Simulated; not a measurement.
Molecule: MgO, charge 0, multiplicity 1. 
Coordinates optimised at B3LYP-D3(BJ)/def2-TZVP:
SMILES: [O]=[Mg]
```xyz
2

Mg     0.0000     0.0000    -0.6958
O      0.0000     0.0000     1.0436
```
Charge 0, spin multiplicity 1.

Quantity: vertical triplet-singlet gap (E(triplet) - E(singlet); each state is the SCF solution reached for its spin; for the singlet the Hartree-Fock reference is unstable and T1 is 0.049), in eV. Conventions: valence correlation only, UHF/UKS for unpaired electrons, spin-orbit terms neglected. Non-relativistic. CBS marks a two-point X^-3 extrapolation of the correlation energy; Hartree-Fock from the larger set. [CCSD(T)-MP2]/basis is that difference in the basis named.

| level | program | vertical triplet-singlet gap (eV) |
|---|---|---|
| HF/def2-TZVPPD | unnamed code | -2.45 |
| BHLYP/def2-TZVPD | unnamed code | -0.69 |
| wB97M-V/def2-TZVPD | unnamed code | 0.01 |
| wB97X-V/def2-TZVPD | unnamed code | -0.17 |
| MP2/def2-TZVPPD | unnamed code | 0.86 |
| MP2/CBS(def2-TZVPPD,def2-QZVPPD) | unnamed code | 0.94 |
| RI-MP2/def2-TZVPPD | unnamed code | 0.86 |
| RI-MP2/def2-QZVPPD | unnamed code | 0.91 |
| RI-MP2/CBS(def2-TZVPPD,def2-QZVPPD)+[CCSD(T)-MP2]/def2-TZVPPD | unnamed code | 0.47 |
| CCSD(T)/CBS(def2-TZVPPD,def2-QZVPPD) | unnamed code | 0.42 |
